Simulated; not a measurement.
Species: C₄H₈O, SMILES `C=CCOC` (charge 0, multiplicity 1).

Task: Give a relaxed geometry from PBE0-D4/def2-TZVP.

Result: Several could match; the one computed here: the end point of this relaxation (other conformers can exist; outside a Z-matrix the atoms follow the SMILES, hydrogens last).
Cartesian coordinates (Å) in one orientation:
```xyz
13

C     -2.454    -0.036     0.291
C     -1.367    -0.213    -0.444
C      0.009    -0.327     0.113
O      0.862     0.554    -0.574
C      2.190     0.445    -0.146
H     -2.396     0.068     1.370
H     -3.440     0.011    -0.156
H     -1.442    -0.304    -1.525
H      0.375    -1.361    -0.006
H      0.005    -0.106     1.192
H      2.783     1.149    -0.729
H      2.582    -0.570    -0.305
H      2.293     0.691     0.920
```
